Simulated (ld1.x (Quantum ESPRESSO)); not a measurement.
**Building the TM potential for astatine (PBE, scalar-relativistic).**

ld1.x (Quantum ESPRESSO) 7.5 input, shortened:

```
&input
   title='At', zed=85., rel=1, dft='PBE', iswitch=3,
   config='[Xe] 4f14 5d10 6s2 6p3.5 6d-2'
 /
 &inputp
   pseudotype=2, tm=.true., lloc=0,
   nlcc=.true., new_core_ps=.true., rcore=0.70
 /
3
6P  2  1   3.50   0.00  2.30  2.30  0.0
6D  3  2  -2.00  -0.10  3.40  3.40  0.0
6S  1  0   2.00   0.00  1.50  1.50  0.0
 &test
   configts(1)='6s2 6p3.5'
 /
```

Poles of the logarithmic derivatives, all-electron (AE) and pseudo (PS). Narrow ghost or core levels that the grid stepped over were put in at their known energies. s: poles at -2.3, 1.4 (AE) and -2.3, 1.1, 4.1 (PS) Ry. p: poles at -1.1, 2.6 (AE) and -1.1, 2.4 (PS) Ry. d: poles at -3.9, 0.4, 4.5 (AE) and 0.4, 3.8 (PS) Ry. Test radius 3.72 bohr.

* Cutoffs needed: 60 Ry and 110 Ry (the cutoffs (Ry, on a coarse ladder) from which the occupation-weighted sum of valence levels, in a spherical-Bessel basis at the reference potential, stays within 10 and 1 mRy of its value at 400 Ry)
* Ghost test: no extra level below or beside the all-electron valence levels (p, d, s, f tested) (spherical-Bessel basis up to 400 Ry, 20 bohr box)
* Largest excitation error: -179 meV (all-electron minus pseudo) for 6s2 6p1, out of 7 test configurations

The calculation behind this took 2 s (wall time) on one thread (processor not recorded).
